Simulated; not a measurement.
`F[SiH2]CC[SiH3]` + `[CH3][GeH]([Cl])[Cl]` → `[CH3][Ge]([SiH3])([Cl])[Cl]` + `CC[SiH2]F`  (formal exchange of groups at the Si–C bond)

Computed with an electronic-structure code on PBE0-D4/def2-TZVP structures; ΔE is electronic, products minus reactants. CBS: MP2 limit from def2 TZ/QZ plus the TZ coupled-cluster correction, frozen cores. This one scheme is used for every species. Functionals use def2-TZVPP. HSE06 is defined as in plane-wave codes. For Ge outer-core shells are correlated without core-valence functions, which leaves a few kJ/mol of doubt a bond. Scalar relativity is left out up to krypton. Each species was taken in one conformer, which may not be the lowest.

`F[SiH2]CC[SiH3]`:

```xyz
14

F     2.168   -1.388    0.723
Si    0.586   -1.653    0.787
C    -0.217   -0.867   -0.699
C     0.115    0.611   -0.940
Si   -0.559    1.823    0.331
H     0.374   -3.123    0.775
H     0.097   -1.085    2.068
H    -1.300   -1.011   -0.591
H     0.073   -1.467   -1.570
H     1.199    0.753   -1.000
H    -0.280    0.927   -1.912
H    -2.021    1.604    0.514
H    -0.337    3.216   -0.140
H     0.104    1.660    1.652
```

`[CH3][GeH]([Cl])[Cl]`:

```xyz
8

C    -0.350   -0.532    0.889
Ge    0.421    0.333   -0.655
Cl    0.251    2.462   -0.414
Cl   -0.719   -0.209   -2.394
H    -0.301   -1.615    0.765
H     0.199   -0.241    1.785
H    -1.391   -0.226    0.986
H     1.890    0.028   -0.963
```

`[CH3][Ge]([SiH3])([Cl])[Cl]`:

Z-matrix (Å, degrees):
```
C
Ge 1 1.939
H 1 1.091 2 109.7
H 1 1.091 2 109.7 3 -120.6
H 1 1.090 2 108.8 3 119.7
Si 2 2.384 1 120.8 3 60.3
Cl 2 2.164 1 107.1 3 -176.7
Cl 2 2.164 1 107.1 3 -62.7
H 6 1.482 2 107.9 1 179.9
H 6 1.485 2 108.8 1 -60.0
H 6 1.485 2 108.9 1 59.8
```

`CC[SiH2]F`:

```xyz
11

C    -0.745   -0.199    1.193
C     0.567   -0.107    0.417
Si    0.352    0.292   -1.386
F    -0.539   -0.850   -2.080
H    -1.391   -0.981    0.788
H    -0.571   -0.428    2.247
H    -1.302    0.741    1.149
H     1.216    0.668    0.844
H     1.129   -1.045    0.496
H    -0.370    1.578   -1.571
H     1.655    0.333   -2.098
```

**Question.** Is it downhill or uphill in electronic energy at CCSD(T)/CBS, and by how much? (Best estimate.)

**Answer.** The program gave: Downhill: ΔE = -35.4 kJ/mol.

**Question.** What do these levels give: LDA (SPW92), CAM-B3LYP-D4, ωB97M-V, B2PLYP, PBE, revPBE, r2SCANh, HSE06, LC-ωPBE, HF/def2-SVP, CCSD/def2-SVP, CCSD(T)/def2-SVP? (An estimate is asked.)

**Answer.** The calculation gave: LDA (SPW92) -36.3, CAM-B3LYP-D4 -34.1, ωB97M-V -31.7, B2PLYP -37.0, PBE -43.8, revPBE -46.2, r2SCANh -37.8, HSE06 -40.4, LC-ωPBE -32.8, HF/def2-SVP -29.5, CCSD/def2-SVP -29.9, CCSD(T)/def2-SVP -30.1 kJ/mol.

Largest T1 diagnostic among the species: 0.011.

From PBE to PBE0 (25 % exact exchange), in def2-TZVPP and without D4, ΔE moves by +3.6 kJ/mol. Leaving LDA and LC-ωPBE aside and taking each functional with its dispersion term where it has one, the values, not all of them listed here, spread over 11.6 kJ/mol, from PBE-D4 to ωB97M-V. LDA lies +7.6 kJ/mol from PBE without D4. At CCSD(T), def2-SVP lies +5.2 kJ/mol from the extrapolated value and def2-TZVPP +1.0 kJ/mol.

Wall times of runs on species here (8 to 14 atoms): PBE-D4/def2-TZVPP single point (4 runs), 0.8 to 6 s each on 2 to 4 threads, plus one NVIDIA H100 GPU for one of the runs; LC-wPBE/def2-TZVPP single point (3 runs), 1.4 to 5.5 s each on 2 to 4 threads, plus one NVIDIA H100 GPU for one of the runs; CCSD(T)/def2-SVP single point (4 runs), 1.4 to 5.5 s each on 2 to 4 threads, plus one NVIDIA H100 GPU for one of the runs; B97M-V/def2-TZVPP single point (4 runs), 2.4 to 8.5 s each on 2 to 4 threads, plus one NVIDIA H100 GPU for one of the runs; PBE0-D4/def2-TZVP relaxation (4 runs), 5.5 to 22 s each on 2 to 4 threads, plus one NVIDIA H100 GPU for 2 of the runs; PBE0-D4/def2-TZVP vibrational analysis (4 runs), 40 s to 1.7 min each on 2 to 4 threads, plus one NVIDIA H100 GPU for 2 of the runs. They ran on AMD EPYC 7R13 or AMD EPYC 9R45. The hosts and some GPUs were shared, so the times are rough. The program was a development build.
